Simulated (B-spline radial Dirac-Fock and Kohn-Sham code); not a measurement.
Atomic SCF run for Fm

ΔSCF core binding energies without Breit or QED terms, calculated with a radial atomic solver. Keys: rel is the Hamiltonian (dirac, or spin-free x2c and nr, where L3 and M5 stand for the whole 2p and 3d shells), method is hf or an exchange,correlation pair (spin-unpolarised, also for the hole states), nuc the nuclear model, radius_factor scales its radius, rmax is the box in bohr, h the logarithmic mesh step, order the B-spline order, points the quadrature points per cell, c_factor scales the speed of light, and damp, ndamp, maxit and tol steer the iteration. The run stops when the commutator error falls below 10·tol·max(1, Z/10), or the numerical noise floor, and the energy has settled to about 1e-8 Ha; the virial ratio is −V/T.

Input (task.json):

```json
{"items": [{"Z": 100, "q": 0, "cfg": [[1, 0, 2], [2, 0, 2], [2, 1, 6], [3, 0, 2], [3, 1, 6], [3, 2, 10], [4, 0, 2], [4, 1, 6], [4, 2, 10], [4, 3, 14], [5, 0, 2], [5, 1, 6], [5, 2, 10], [5, 3, 12], [6, 0, 2], [6, 1, 6], [7, 0, 2]], "A": 257, "rrms": 5.8852, "do": "settings", "holes": ["K", "L3", "M5"],
  "settings": [{"rel": "dirac", "method": "hf", "nuc": "fermi", "radius_factor": 1.2, "rmax": 45.0, "h": 0.3, "order": 8, "points": 10, "c_factor": 1.0, "maxit": 60, "damp": 0.5, "ndamp": 3, "tol": 1e-08}]}]}
```

Command: `python xray2_run.py task.json out`

Ground-state iterations:

```
iter   energy (Ha)        error
   1   -34848.87286341  5.27e+00
   2   -34850.97962217  3.33e-01
   3   -34852.04393071  1.01e-01
   4   -34852.09642663  4.67e-02
   5   -34852.09817124  1.25e-02
   6   -34852.09872122  5.73e-03
   7   -34852.09937989  1.76e-03
   8   -34852.09943716  1.53e-04
   9   -34852.09943813  2.73e-05
  10   -34852.09943818  7.46e-06
  11   -34852.09943818  3.95e-07
```

The ground state converged in 11 iterations, with total energy -34852.09944 Ha, virial ratio 1.77902 and highest orbital energy -5.55 eV. ΔSCF binding energies: K (1s) 142795.3 eV, L3 (2p3/2) 20948.4 eV, M5 (3d5/2) 4506.3 eV.
